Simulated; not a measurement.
Valence configurations of Cm IV (all share [Rn]). Method: scalar-relativistic Kohn-Sham, PBE, spin-polarised, spherical densities, finite nucleus; open shells are filled with parallel spins first (spin-orbit coupling, left out, can overturn this in heavy ions); Fermi nuclear charge, rms radius 5.8153 fm; computed with a radial shooting solver on a logarithmic mesh with Libxc functionals. Energies are relative to 5f7; eigenvalues in eV for spin up.

\begin{tabular}{lrrrrrr}
valence & E (eV) & moment (Bohr magnetons) & e(5f) & e(6d) & e(7p) & e(7s) \\ \hline
5f7 & 0.000 & 7 & -32.270 & - & - & - \\
5f6.5 7s0.5 & 4.835 & 7 & -35.302 & - & - & -24.704 \\
5f6 7s1 & 10.670 & 7 & -38.414 & - & - & -25.792 \\
5f6 7p1 & 17.801 & 7 & -39.795 & - & -19.465 & - \\
5f5.5 7s1.5 & 18.220 & 6 & -41.600 & - & - & -26.554 \\
5f5 6d2 & 22.263 & 7 & -40.722 & -27.076 & - & - \\
5f5.5 7s0.5 7p1 & 24.979 & 7 & -42.965 & - & -20.199 & -27.614 \\
5f5 7s2 & 26.762 & 5 & -44.848 & - & - & -27.279 \\
5f4 6d2 7s1 & 39.548 & 7 & -47.201 & -30.084 & - & -27.729 \\
5f4 6d1 7s1 7p1 & 50.198 & 7 & -50.705 & -32.415 & -21.402 & -29.571 \\
\end{tabular}

NIST lists [Rn] 5f7 as the ground configuration; this level of theory agrees among the configurations tried. The energies are those of spherical high-spin densities, not of single terms.

Time and hardware: 10 timed runs behind this took 0.36 to 0.43 s of wall time each (median 0.4 s), on one thread (processor not recorded).
